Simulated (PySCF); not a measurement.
C₄H₉Se (SMILES C[CH][Se]CC), doublet, at a GFN2-xTB geometry.

The PySCF input:
```python
from pyscf import gto, scf, mcscf, mrpt
import numpy

mol = gto.Mole()
mol.atom = '''
    C     2.25254930    0.53239906    1.30570145
    C     0.93331590    0.76216988    0.66074264
    Se    0.20902999   -0.50297320   -0.48585826
    C    -1.57313250    0.33449065   -0.68959236
    C    -2.34998014    0.33232468    0.61118308
    H     2.27903577    1.03000725    2.27670318
    H     2.42751466   -0.53250373    1.45165369
    H     3.08117999    0.93691263    0.71480817
    H     0.64321909    1.78482663    0.45624919
    H    -2.08418637   -0.23694479   -1.46553738
    H    -1.39883596    1.35007917   -1.05008460
    H    -1.78606347    0.84620273    1.38734837
    H    -3.30356469    0.84032122    0.47724480
    H    -2.54183408   -0.68611800    0.94258677
'''
mol.basis = 'sto-3g'
mol.spin = 1
mol.verbose = 3
mol.build()

mf = scf.ROHF(mol)
mf.kernel()
mc = mcscf.CASSCF(mf, 3, 3)
mc.fix_spin_(ss=0.75)
mc.kernel()
occ = numpy.linalg.eigvalsh(mc.fcisolver.make_rdm1(mc.ci, mc.ncas, mc.nelecas))[::-1]
ss = mc.fcisolver.spin_square(mc.ci, mc.ncas, mc.nelecas)[0]
print('natural occupations', occ.round(4), ' <S^2>', round(ss, 4))
e2 = mrpt.NEVPT(mc).kernel()
print('E(NEVPT2) = %.10f' % (mc.e_tot + e2))
```

Question: What total energy does CASSCF(3,3)+NEVPT2/STO-3G (PySCF) give?

Answer: -2528.6055 Eh

Question: What NEVPT2 correction does CASSCF(3,3)+NEVPT2/STO-3G give?

Answer: -0.2070 Eh

Question: What is the computed SCF-reference dipole moment (CASSCF(3,3)+NEVPT2/STO-3G)?

Answer: 1.40 D

Question: Give the SCF-reference Mulliken (on the basis functions themselves) charges in atom order at the level CASSCF(3,3)+NEVPT2/STO-3G.

Answer: C1 -0.19, C2 -0.14, Se3 0.09, C4 -0.16, C5 -0.18, H6 0.07, H7 0.07, H8 0.06, H9 0.05, H10 0.07, H11 0.07, H12 0.06, H13 0.06, H14 0.07

These values belong to the state on which the SCF converged, which isn't shown to be the lowest.
